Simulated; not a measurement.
Reaction (ligand exchange at a B–C bond): `CC#CB(S)Cl` + HCl → `SB(Cl)Cl` + `C#CC`

Computed with an electronic-structure code on PBE0-D4/def2-TZVP structures; ΔE is electronic, products minus reactants. CBS: MP2 limit from def2 TZ/QZ plus the TZ coupled-cluster correction, frozen cores. This one scheme is used for every species. One conformer a species, not always the lowest.

`CC#CB(S)Cl`:

Cartesian coordinates in Å:
```
C -1.134 0.095 -2.048
C -0.435 0.106 -0.784
C 0.154 0.121 0.273
B 0.883 0.128 1.585
S 1.252 -1.442 2.365
Cl 1.358 1.651 2.328
H -1.852 0.918 -2.102
H -0.427 0.213 -2.873
H -1.672 -0.845 -2.193
H 1.873 -0.946 3.448
```

HCl:

Cartesian coordinates in Å:
```
Cl 0.408 0.332 0.364
H -0.408 -0.332 -0.364
```

`SB(Cl)Cl`:

Z-matrix (Å, degrees):
```
B
S 1 1.787
Cl 1 1.747 2 122.7
Cl 1 1.746 2 117.5 3 -180.0
H 2 1.343 1 96.3 3 -0.1
```

`C#CC`:

```xyz
7

C    -0.019   -1.379   -0.994
C    -0.005   -0.406   -0.292
C     0.010    0.770    0.555
H    -0.030   -2.243   -1.615
H     0.986    0.894    1.031
H    -0.199    1.671   -0.026
H    -0.743    0.693    1.342
```

```tsv
species	CCSD/CBS(def2) energy (Eh)
`CC#CB(S)Cl`	-998.89445
HCl	-460.37334
`SB(Cl)Cl`	-1342.80411
`C#CC`	-116.47291
```

(1) Work out ΔE.

Largest T1 diagnostic among the species: 0.013.

Answers

(1) ΔE = (-1342.80411) + (-116.47291) − (-998.89445) − (-460.37334) = -0.00923 Eh = -24.2 kJ/mol. CCSD(T)/CBS gives -23.3 kJ/mol.

In def2-TZVPP, CCSD(T) changes the Hartree–Fock value by +3.7 kJ/mol (the triples alone add +0.9 kJ/mol) and MP2 changes it by +3.3 kJ/mol.

Wall-clock times of runs on species here (2 to 10 atoms): PBE0-D4/def2-TZVPP single point (4 runs), 0.2 to 3.5 s each; PBE0-D4/def2-TZVP relaxation (4 runs), 0.65 to 46 s each; CCSD(T)/def2-TZVPP single point (4 runs), 0.25 s to 3 min each; PBE0-D4/def2-TZVP vibrational analysis (3 runs), 1.5 to 34 s each. They ran on 2 to 4 threads of Arm Neoverse V1 (where recorded). Some hosts were shared with other jobs. The program was a development build.
